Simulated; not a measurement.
Isolated molecules relaxed with PBE0-D4/def2-TZVP; ΔE leaves out vibrations. CBS: MP2 limit from def2 TZ/QZ plus the TZ coupled-cluster correction, frozen cores. This one scheme is used for every species. Functionals use def2-TZVPP. Each species was taken in one conformer, which may not be the lowest.

Reaction (ligand exchange at the Si–Cl bond): `C[Si](F)(P)Cl` + NH₃ → `C[Si](N)(F)P` + HCl

```tsv
species	PBE0 energy (Eh)
`C[Si](F)(P)Cl`	-1231.69674
NH₃	-56.51575
`C[Si](N)(F)P`	-827.53133
HCl	-460.66547
```

Task: Work out ΔE.

Result: ΔE = (-827.53133) + (-460.66547) − (-1231.69674) − (-56.51575) = 0.01569 Eh = +41.2 kJ/mol. CCSD(T)/CBS gives +38.1 kJ/mol.

Largest T1 diagnostic among the species: 0.012.

Wall-clock times of runs on species here: CCSD(T)/def2-TZVPP single point (4 runs), 0.25 s to 3.4 min each. They ran on 2 to 4 threads of various AMD EPYC and Arm Neoverse processors (where recorded). Some shared hosts; development build.
